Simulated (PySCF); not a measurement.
A GIAO shielding run with PySCF (density fitting, scalar relativity only through the core potential, gas phase) on `C#[N]->[W](<-[C-]#[O+])(<-[C-]#[O+])(<-[C-]#[O+])(<-[C-]#[O+])<-[C-]#[O+]`, C₆HNO₅W:

```
$ OMP_NUM_THREADS=1 python probes_run.py task.json out

{"job": {"kind": "nmr", "xc": "PBE0", "basis": {"default": "pcSseg-1", "W": "def2-TZVP"}}, "charge": 0, "multiplicity": 1}
W      0.001588    -0.001210    -0.312761
N     -0.001474    -0.009312     1.849226
C     -0.008509    -0.013954     3.004245
H     -0.018675    -0.018048     4.083058
C      0.000023     0.005652    -2.327067
O     -0.001411     0.009087    -3.476571
C      2.067512    -0.018336    -0.332822
O      3.211495    -0.029327    -0.373007
C     -2.064171     0.014409    -0.332489
O     -3.208261     0.023518    -0.370879
C      0.015049     2.064213    -0.318433
O      0.022349     3.208628    -0.344269
C     -0.013299    -2.067526    -0.334112
O     -0.021646    -3.211595    -0.370909
```

Hardware: 1 thread of an AMD EPYC 9R45 96-Core, shared host. The job also computes population analyses, field gradients.

**Question.** How large is the calculation?

**Answer.** 98 electrons, 249 basis functions and 1304 auxiliary functions.

**Question.** How long does it take, and how much memory does it need?

**Answer.** 50 s of wall time, with 14 SCF cycles and 5 response iterations; peak memory 1.4 GiB. Times on a shared host scatter by some tens of per cent.

**Question.** And these other runs on the same molecule and hardware: GIAO shielding at KT2/pcSseg-1 (def2-TZVP on W)?

**Answer.** KT2/pcSseg-1 (def2-TZVP on W): 249 functions, 48 s.
